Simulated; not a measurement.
`B[Si](C)(N)O` + `[SiH3]C[AsH2]` → `B[AsH]C[SiH3]` + `C[SiH](N)O`  (cleavage of the B–Si bond)

Computed with an electronic-structure code on PBE0-D4/def2-TZVP structures; ΔE is electronic, products minus reactants. CCSD(T)/CBS is the MP2 limit (def2-TZVPP, def2-QZVPP) plus CCSD(T) − MP2 in def2-TZVPP, frozen cores. DFT in def2-TZVPP. B3LYP here is the variant with VWN-RPA as its local correlation; programs differ in this. For As outer-core shells are correlated without core-valence functions, which leaves a few kJ/mol of doubt a bond. Scalar relativity is left out up to krypton. Each species was taken in one conformer, which may not be the lowest.

`B[Si](C)(N)O`:

```xyz
13

B     0.421   -0.941   -1.765
Si   -0.162    0.161   -0.196
C     1.102    0.494    1.141
N    -1.389   -0.774    0.562
O    -0.662    1.598   -0.859
H    -0.371   -1.232   -2.616
H     1.522   -1.398   -1.884
H     1.519   -0.439    1.529
H     1.928    1.093    0.750
H     0.663    1.040    1.981
H    -1.523   -0.806    1.558
H    -2.190   -1.119    0.061
H    -0.857    2.322   -0.262
```

`[SiH3]C[AsH2]`:

Z-matrix (Å, degrees):
```
Si
C 1 1.867
H 1 1.487 2 109.7
H 1 1.491 2 111.7 3 120.3
H 1 1.487 2 109.7 3 -119.5
As 2 1.981 1 114.3 3 59.8
H 2 1.093 1 111.0 3 -60.9
H 2 1.093 1 111.0 3 -179.5
H 6 1.526 2 95.8 1 -45.9
H 6 1.526 2 95.8 1 46.2
```

`B[AsH]C[SiH3]`:

Cartesian coordinates in Å:
```
B 1.695 0.722 -1.176
As 1.536 -0.591 0.287
C -0.112 -0.075 1.239
Si -1.614 -0.168 0.133
H 1.421 1.866 -0.968
H 2.234 0.404 -2.191
H 1.055 -1.808 -0.477
H -0.209 -0.708 2.124
H 0.050 0.949 1.584
H -1.429 0.767 -1.010
H -1.758 -1.549 -0.401
H -2.868 0.191 0.855
```

`C[SiH](N)O`:

Cartesian coordinates in Å:
```
C -1.333 0.432 0.409
Si 0.311 0.267 -0.448
N 0.818 -1.359 -0.239
O 1.461 1.291 0.142
H -1.673 1.470 0.377
H -2.096 -0.183 -0.076
H -1.269 0.130 1.458
H 0.205 0.698 -1.867
H 1.611 -1.733 -0.734
H 0.147 -2.079 -0.026
H 1.815 1.065 1.004
```

```csv
level,ΔE (kcal/mol),difference from CCSD(T)/CBS
PBE-D4,-12.4,1.2
r2SCAN-D4,-13.5,0.1
PBE0-D4,-12.7,0.9
B3LYP-D4,-12.1,1.5
ωB97X-V,-11.9,1.7
ωB97M-V,-12.7,0.9
B2PLYP,-13.1,0.5
PBE,-12.3,1.3
r2SCAN,-13.5,0.1
PBE0,-12.7,0.9
B3LYP,-11.9,1.7
HF/def2-TZVPP,-11.6,2.0
MP2/def2-TZVPP,-15.1,-1.5
SCS-MP2/def2-TZVPP,-13.7,-0.1
CCSD/def2-TZVPP,-12.8,0.8
CCSD(T)/def2-TZVPP,-13.3,0.3
HF/def2-QZVPP,-11.5,2.1
MP2/def2-QZVPP,-15.2,-1.6
SCS-MP2/def2-QZVPP,-13.8,-0.2
HF/CBS(def2),-11.5,2.1
MP2/CBS(def2),-15.4,-1.8
CCSD/CBS(def2),-13.1,0.5
CCSD(T)/CBS,-13.6,0
```

Largest T1 diagnostic among the species: 0.014.

In def2-TZVPP, CCSD(T) changes the Hartree–Fock value by −1.8 kcal/mol (the triples alone add −0.5 kcal/mol) and MP2 changes it by −3.5 kcal/mol.

CCSD(T)/CBS has its own doubt, a few kJ/mol and more with outer-core shells, so smaller differences from it don't rank the levels.

Wall times of runs on species here (10 to 13 atoms): PBE-D4/def2-TZVPP single point (4 runs), 2.4 to 4.2 s each; r2SCAN-D4/def2-TZVPP single point (4 runs), 4.5 to 8.5 s each; wB97X-V/def2-TZVPP single point (4 runs), 8 to 13 s each; wB97M-V/def2-TZVPP single point (4 runs), 12 to 20 s each; PBE0-D4/def2-TZVP relaxation (4 runs), 27 s to 2.7 min each; PBE0-D4/def2-TZVP vibrational analysis (3 runs), 2.5 to 3.5 min each. They ran on 2 to 4 threads of various AMD EPYC and Arm Neoverse processors (where recorded). Some hosts were shared, so the times are rough. The program was a development build.
